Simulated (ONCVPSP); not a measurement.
platinum: ONCV pseudisation with PBEsol, scalar-relativistic reference atom.

The input file (ONCVPSP 4.0.1):

```
# ATOM AND REFERENCE CONFIGURATION
# atsym  z   nc   nv     iexc    psfile
  Pt 78.00   12    3  -116133      upf
#
#   n    l    f
    1    0    2.00
    2    0    2.00
    2    1    6.00
    3    0    2.00
    3    1    6.00
    3    2   10.00
    4    0    2.00
    4    1    6.00
    4    2   10.00
    4    3   14.00
    5    0    2.00
    5    1    6.00
    5    2    9.00
    6    0    0.75
    6    1    0.25
#
# PSEUDOPOTENTIAL AND OPTIMIZATION
# lmax
    2
#
#   l,   rc,      ep,       ncon, nbas, qcut
    0    2.60    0.00    4    7    2.30
    1    2.55    0.00    5    8    2.60
    2    1.40    0.00    4    7    8.00
#
# LOCAL POTENTIAL
# lloc, lpopt,  rc(5),   dvloc0
    4    5    1.05    0.00
#
# VANDERBILT-KLEINMAN-BYLANDER PROJECTORs
# l, nproj, debl
    0    2    1.20
    1    2    3.20
    2    3    2.90
#
# MODEL CORE CHARGE
# icmod, fcfact, rcfact
    0    0.00    0.00
#
# LOG DERIVATIVE ANALYSIS
# epsh1, epsh2, depsh
   -2.00    5.00    0.02
#
# OUTPUT GRID
# rlmax, drl
    6.00    0.01
#
# TEST CONFIGURATIONS
# ncnf
    4
# nvcnf
#   n    l    f
    3
    5    2    9.00
    6    0    1.00
    6    1    0.00
#
    3
    5    2    9.00
    6    0    0.00
    6    1    0.00
#
    3
    5    2    8.00
    6    0    0.00
    6    1    0.00
#
    3
    5    2    7.00
    6    0    0.00
    6    1    0.00
#
```

Command:

```bash
oncvpsp.x < Pt.dat > Pt.out
```

Output (shortened: citation, most of the input echo, consistency checks and plot data are left out):

```
ONCVPSP  (Optimized Norm-Conservinng Vanderbilt PSeudopotential)
scalar-relativistic version 4.0.1

#   n    l    f        energy (Ha)
    1    0    2.00    -2.8815848E+03
    2    0    2.00    -5.0624142E+02
    2    1    6.00    -4.3873205E+02
    3    0    2.00    -1.1892086E+02
    3    1    6.00    -9.9266015E+01
    3    2   10.00    -7.7959026E+01
    4    0    2.00    -2.5557824E+01
    4    1    6.00    -1.9112740E+01
    4    2   10.00    -1.1290816E+01
    4    3   14.00    -2.5981038E+00
    5    0    2.00    -3.7648960E+00
    5    1    6.00    -2.0805497E+00
    5    2    9.00    -2.4684171E-01
    6    0    0.75    -2.2488868E-01
    6    1    0.25    -4.0295278E-02

Reference configufation results
  iterations    33
  all-electron total energy (Ha)   -1.84083190D+04

Begin loop to  construct optimized pseudo wave functions
and semi-local pseudopoentials for all angular momenta

   Wellstate for l =  0  n =  8
     eigenvalue =   0.9751
     asymptotic potential =   1.4751
     half-point radius =  6.1574

Calculating optimized projector #   1

 for l=   0

    Fraction of norm inside rc  0.451472
    Optimizing pswf for qcut=   2.30 a_B^-1,  ecut=   2.64 Ha
    Residual kinetic energy error=  7.01D-03 Ha

    Energy error per electron        Cutoff
         Ha          eV             Ha
         0.01000     0.27211        2.39
         0.00100     0.02721       11.96
         0.00010     0.00272       17.01
         0.00001     0.00027       20.45

Calculating optimized projector #   2

 for l=   0

    Fraction of norm inside rc  0.120994
    Optimizing pswf for qcut=   2.30 a_B^-1,  ecut=   2.64 Ha
    Residual kinetic energy error=  3.07D-02 Ha

    Energy error per electron        Cutoff
         Ha          eV             Ha
         0.01000     0.27211        3.31
         0.00100     0.02721        8.81
         0.00010     0.00272       17.50
         0.00001     0.00027       20.41

   Wellstate for l =  1  n =  9
     eigenvalue =   3.1597
     asymptotic potential =   3.6597
     half-point radius =  4.9243

Calculating optimized projector #   1

 for l=   1

    Fraction of norm inside rc  0.099892
    Optimizing pswf for qcut=   2.60 a_B^-1,  ecut=   3.39 Ha
    Residual kinetic energy error=  6.69D-04 Ha

    Energy error per electron        Cutoff
         Ha          eV             Ha
         0.01000     0.27211        0.59
         0.00100     0.02721        2.71
         0.00010     0.00272       24.49
         0.00001     0.00027       29.76

Calculating optimized projector #   2

 for l=   1

    Fraction of norm inside rc  0.117827
    Optimizing pswf for qcut=   2.60 a_B^-1,  ecut=   3.39 Ha
    Residual kinetic energy error=  1.40D-01 Ha

    Energy error per electron        Cutoff
         Ha          eV             Ha
         0.01000     0.27211       28.81
         0.00100     0.02721       37.94
         0.00010     0.00272       42.40
         0.00001     0.00027       50.66

   Wellstate for l =  2  n =  7
     eigenvalue =   2.6532
     asymptotic potential =   3.1532
     half-point radius =  3.4166

   Wellstate for l =  2  n =  8
     eigenvalue =   5.5532
     asymptotic potential =   6.0532
     half-point radius =  3.1497

Calculating optimized projector #   1

 for l=   2

    Fraction of norm inside rc  0.414760
    Optimizing pswf for qcut=   8.01 a_B^-1,  ecut=  32.06 Ha
    Residual kinetic energy error=  2.58D-05 Ha

    Energy error per electron        Cutoff
         Ha          eV             Ha
         0.01000     0.27211       14.62
         0.00100     0.02721       18.51
         0.00010     0.00272       22.57
         0.00001     0.00027       54.82

Calculating optimized projector #   2

 for l=   2

    Fraction of norm inside rc  0.081300
    Optimizing pswf for qcut=   8.01 a_B^-1,  ecut=  32.06 Ha
    Residual kinetic energy error=  2.21D-05 Ha

    Energy error per electron        Cutoff
         Ha          eV             Ha
         0.01000     0.27211       15.23
         0.00100     0.02721       19.31
         0.00010     0.00272       23.12
         0.00001     0.00027       39.12

Calculating optimized projector #   3

 for l=   2

    Fraction of norm inside rc  0.058425
    Optimizing pswf for qcut=   8.01 a_B^-1,  ecut=  32.06 Ha
    Residual kinetic energy error=  2.50D-04 Ha

    Energy error per electron        Cutoff
         Ha          eV             Ha
         0.01000     0.27211       17.20
         0.00100     0.02721       22.35
         0.00010     0.00272       81.60
         0.00001     0.00027      145.73

Construct Vanderbilt / Kleinmman-Bylander projectors

B matrix Hermiticity error, ll=   0
   1   2   -6.1770E-05

  Orthonormal projector coefficients  1.0604E+01  9.1507E-01

B matrix Hermiticity error, ll=   1
   1   2    8.9275E-05

  Orthonormal projector coefficients  1.0047E+01  1.3351E+00

B matrix Hermiticity error, ll=   2
   1   2   -3.6068E-04
   1   3    6.5467E-04
   2   3    2.2145E-04

  Orthonormal projector coefficients  1.4574E+01  6.3446E+00  9.8715E-01

Pseudoatom total energy  -26.118669

Diagnostic tests using Vanderbilt-Kleinman-Bylander pseudopotentials
  1 or more projectors used as specified by nproj input data

   l    rcore       rmatch      e in        delta e   norm test  slope test

   0   2.6056482   2.6847613  -0.2248887  -0.0000007   1.0000272   1.0000342
   0   2.6056482   2.6847613   0.9751113   0.0000006   1.0002071   1.0002071

   1   2.5593038   2.6370098  -0.0402953   0.0000004   1.0000133   1.0000101
   1   2.5593038   2.6370098   3.1597047   0.0000442   1.0002604   1.0002604

   2   1.4070961   1.4498186  -0.2468417   0.0000084   1.0001107   1.0001421
   2   1.4070961   1.4498186   2.6531583   0.0000138   1.0004757   1.0004757
   2   1.4070961   1.4498186   5.5531583   0.0001842   1.0005969   1.0005969

 Testing for bound ghosts
   n   l    E NL Schr. Eq   E Basis Diag.   E Cutoff

       0                       -8.993691     27.55  WARNING - GHOST(-)
   1   0       -0.224889       -0.223643     27.55

       1                       -2.092618     45.76  WARNING - GHOST(-)
   2   1       -0.040295       -0.017704     45.76

   3   2       -0.246833       -0.234144    173.57

 Testing for highly-localized positive-energy ghosts
       l    <radius>/rc     E Basis Diag.   E Cutoff

       0        0.779614        2.469281     27.55  WARNING - GHOST(+)

       1        0.949289        4.691850     45.76  WARNING - GHOST(+)

Test configuration 0

   n   l     f        eae           eps        diff
   1   0  2.0000-2881.58483304
   2   0  2.0000 -506.24141998
   2   1  6.0000 -438.73204654
   3   0  2.0000 -118.92086347
   3   1  6.0000  -99.26601515
   3   2 10.0000  -77.95902612
   4   0  2.0000  -25.55782369
   4   1  6.0000  -19.11274007
   4   2 10.0000  -11.29081595
   4   3 14.0000   -2.59810378
   5   0  2.0000   -3.76489601
   5   1  6.0000   -2.08054972
   5   2  9.0000   -0.24684171   -0.24683332    8.39D-06
   6   0  0.7500   -0.22488868   -0.22488942   -7.42D-07
   6   1  0.2500   -0.04029528   -0.04029491    3.66D-07

    Total energies and differences
      AE_ref= -1.84083190D+04  AE_tst= -1.84083190D+04  dif=  0.00D+00
      PS_ref= -2.61186695D+01  PS_tst= -2.61186695D+01  dif=  3.20D-14
      PSP excitation error= -3.20D-14

Test configuration 1

   n   l     f        eae           eps        diff
   1   0  2.0000-2881.56410020
   2   0  2.0000 -506.22110922
   2   1  6.0000 -438.71173483
   3   0  2.0000 -118.90040524
   3   1  6.0000  -99.24555742
   3   2 10.0000  -77.93861075
   4   0  2.0000  -25.53728080
   4   1  6.0000  -19.09220034
   4   2 10.0000  -11.27029216
   4   3 14.0000   -2.57756213
   5   0  2.0000   -3.74408267
   5   1  6.0000   -2.05947307
   5   2  9.0000   -0.22664960   -0.22660109    4.85D-05
   6   0  1.0000   -0.20938898   -0.20939004   -1.06D-06

    Total energies and differences
      AE_ref= -1.84083190D+04  AE_tst= -1.84083646D+04  dif= -4.56D-02
      PS_ref= -2.61186695D+01  PS_tst= -2.61642532D+01  dif= -4.56D-02
      PSP excitation error=  1.74D-05

Test configuration 2

   n   l     f        eae           eps        diff
   1   0  2.0000-2881.86673913
   2   0  2.0000 -506.52089190
   2   1  6.0000 -439.01158163
   3   0  2.0000 -119.20092683
   3   1  6.0000  -99.54608393
   3   2 10.0000  -78.23886955
   4   0  2.0000  -25.83826087
   4   1  6.0000  -19.39316677
   4   2 10.0000  -11.57116292
   4   3 14.0000   -2.87853606
   5   0  2.0000   -4.04671639
   5   1  6.0000   -2.36403297
   5   2  9.0000   -0.52674491   -0.52632205    4.23D-04

    Total energies and differences
      AE_ref= -1.84083190D+04  AE_tst= -1.84080255D+04  dif=  2.93D-01
      PS_ref= -2.61186695D+01  PS_tst= -2.58250552D+01  dif=  2.94D-01
      PSP excitation error= -1.40D-04

Test configuration 3

psatom: WARNING lschvkbb convergence error n,l,iter=   2   1   3
ea(ii),et,emin,emax -4.029491E-02 -4.432440E-02 -4.432440E-02 -4.432440E-02
run_config: WARNING for fully non-local PS atom, stg. 1
 WARNING no output for configuration 4

Test configuration 4

psatom: WARNING lschvkbb convergence error n,l,iter=   2   1   3
ea(ii),et,emin,emax -4.029491E-02 -4.432440E-02 -4.432440E-02 -4.432440E-02
run_config: WARNING for fully non-local PS atom, stg. 1
 WARNING no output for configuration 5
```

Note: ghosts flagged at negative energy: s at -244.7 eV, p at -56.9 eV; GHOST(+) flagged for s at 67.2 eV, p at 127.7 eV. A true bound ghost makes a file unfit for plane-wave use.

The run took about 4.2 s on one core of a shared server CPU.
